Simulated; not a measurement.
The gradient vanishes at this geometry of ZnCl2 (point group C2v).

```xyz
3

Zn     0.8912    -0.3569     0.8262
Cl     0.5097     0.4168    -1.3404
Cl    -1.4009    -0.0599     0.5143
```
Charge 0, spin multiplicity 3.

Task: Is this stationary point a minimum or a saddle point for r2SCAN/def2-TZVP, unrestricted? Give the evidence from the Hessian.

Result: Minimum. Harmonic wavenumbers (cm⁻¹): 177, 199, 304. At this level the state lies 79.0 kcal/mol above the end found at multiplicity 1. At this point <S²> = 2.01.
